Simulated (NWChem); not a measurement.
AlH₃SOF₂; SMILES of its parts S.[OH][Al]([F])[F]

```xyz
8

Al     0.0132    -0.6503    -0.0377
F     -0.0760    -1.3315     1.4796
F     -1.3780    -0.7483    -0.9575
O      1.5204    -0.5507    -0.8381
H      2.1470    -1.2709    -0.9154
S     -0.0821     1.8136     0.2915
H      0.9456     1.8856    -0.5883
H     -1.0285     1.9455    -0.6663
```
Atoms are numbered in this order, from 1.

Program: NWChem. All runs use the structure optimised with PBE0/def2-SVP.

Problem. Predict the results for B97-2/def2-SVP. Quantities: highest occupied level (eV); orbital gap (eV); dipole (D).

Solution. The highest occupied level (eV) comes out as -8.32 and the orbital gap (eV) comes out as 7.95. The dipole (D) is 3.71.
